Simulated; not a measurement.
A set of 12 reactions (group exchange), with CCSD(T)/CBS values in kJ/mol:

```json
{"reaction": "`F[Si](F)(Cl)[SiH](Cl)Cl` + SiH₄ → `F[Si](F)([SiH3])Cl` + `Cl[SiH2]Cl`", "ΔE": "-9.9"}
{"reaction": "`O[SiH2]C[SiH](O)O` + `CC[SiH3]` → `O[SiH2]CC[SiH3]` + `C[SiH](O)O`", "ΔE": "24.2"}
{"reaction": "`O[Si](O)(O)Cl` + `[F][GeH2][Cl]` → `O[Si](O)(Cl)[GeH2][Cl]` + `OF`", "ΔE": "589.9"}
{"reaction": "`BC[SiH2]S` + `[SnH4]` → `S[SiH2][SnH3]` + `BC`", "ΔE": "-13.1"}
{"reaction": "`Cl[CH2][AlH][SeH]` + `CC` → `C[CH2][AlH][SeH]` + `CCl`", "ΔE": "6.5"}
{"reaction": "`N[SiH2]O[SiH2]N` + SiH₄ → `N[SiH2]O[SiH2][SiH3]` + NH₃", "ΔE": "67.9"}
{"reaction": "`C=CN[CH2][GaH2]` + `C1[CH2][GeH2][CH2]1` → `[GaH2][CH]1C[CH2][GeH2]1` + `C=CNC`", "ΔE": "18.6"}
{"reaction": "`OCCCO` + `BC` → `CBCO` + `CCO`", "ΔE": "-36.3"}
{"reaction": "`C[O][GeH]([F])[O]C` + `[AlH3]` → `C[O][GeH]([F])[AlH2]` + CH₃OH", "ΔE": "21.6"}
{"reaction": "`[BH2][AlH2]` + `N=C[SiH3]` → `N=[C]([AlH2])[SiH3]` + BH₃", "ΔE": "-19.1"}
{"reaction": "`CBC(F)S` + `C=CCC=O` → `CBC=O` + `C=CCC(F)S`", "ΔE": "33.1"}
{"reaction": "`BC[SiH2][NH][AlH2]` + `CNN` → `BNC` + `NC[SiH2][NH][AlH2]`", "ΔE": "-201.7"}
```

Computed with an electronic-structure code on PBE0-D4/def2-TZVP structures; ΔE is electronic, products minus reactants. CCSD(T)/CBS is the MP2 limit (def2-TZVPP, def2-QZVPP) plus CCSD(T) − MP2 in def2-TZVPP, frozen cores. This one scheme is used for every species. Functionals use def2-TZVPP. B3LYP here is the variant with VWN-RPA as its local correlation; programs differ in this. def2 core potentials past Kr. For Ga, Ge, Se, Sn outer-core shells are correlated without core-valence functions, which leaves a few kJ/mol of doubt a bond. Scalar relativity is left out up to krypton. One conformer a species, not always the lowest. Close contacts that the SMILES don't draw, and that count in the energies: S···B 2.17 Å in `CBC(F)S`.

**Question.** Give the mean, mean absolute and largest difference (level minus CCSD(T)/CBS, kJ/mol) for: PBE-D4, r2SCAN-D4, ωB97M-V, B2PLYP, PBE, r2SCAN, PBE0, B3LYP, HF/def2-TZVPP, MP2/def2-TZVPP, SCS-MP2/def2-TZVPP, CCSD/def2-TZVPP, MP2/def2-QZVPP, HF/CBS(def2). (Estimate.)

**Answer.** The calculation gave: 
| level | mean | mean absolute | largest |
| --- | --- | --- | --- |
| PBE-D4 | -5.8 | 12.6 | -57.3 |
| r2SCAN-D4 | 0.7 | 5.3 | -13.2 |
| ωB97M-V | 0.9 | 3.3 | -8.6 |
| B2PLYP | 0.6 | 2.0 | 7.9 |
| PBE | -5.4 | 11.9 | -51.2 |
| r2SCAN | 0.8 | 5.1 | 12.1 |
| PBE0 | -1.9 | 7.7 | -22.0 |
| B3LYP | -2.2 | 4.4 | -13.9 |
| HF/def2-TZVPP | 5.4 | 14.0 | 55.0 |
| MP2/def2-TZVPP | 4.7 | 7.0 | 25.3 |
| SCS-MP2/def2-TZVPP | 3.5 | 5.5 | 16.0 |
| CCSD/def2-TZVPP | 2.0 | 3.2 | 6.9 |
| MP2/def2-QZVPP | 3.9 | 6.2 | 29.6 |
| HF/CBS(def2) | 5.9 | 15.0 | 61.7 |

The largest T1 diagnostic in the set is 0.016, for `CBC=O` (customary mark 0.02).

CCSD(T)/CBS is a level of theory with its own doubt, and the functionals carry their triple-zeta basis error, so these figures describe this set and don't rank the functionals.

Wall times of runs on species here (3 to 15 atoms): PBE-D4/def2-TZVPP single point (46 runs), 0.35 to 9.5 s each on 2 to 4 threads, plus one NVIDIA H100 GPU for 9 of the runs; r2SCAN-D4/def2-TZVPP single point (46 runs), 0.71 to 12 s each on 2 to 4 threads, plus one NVIDIA H100 GPU for 9 of the runs; wB97M-V/def2-TZVPP single point (46 runs), 1 to 44 s each on 2 to 4 threads, plus one NVIDIA H100 GPU for 9 of the runs; CCSD(T)/def2-QZVPP single point (12 runs), 3.9 s to 4.8 min each on 2 threads, plus one NVIDIA H100 GPU for 3 of the runs; CCSD(T)/def2-TZVPP single point (46 runs), 0.85 s to 16 min each on 2 to 4 threads, plus one NVIDIA H100 GPU for 10 of the runs; PBE0-D4/def2-TZVP vibrational analysis (32 runs), 3.3 s to 5.1 min each on 2 to 4 threads, plus one NVIDIA H100 GPU for 2 of the runs. They ran on various AMD EPYC, Arm Neoverse and Intel Xeon processors (where recorded). Some hosts and some GPUs were shared with other jobs. The program was a development build.
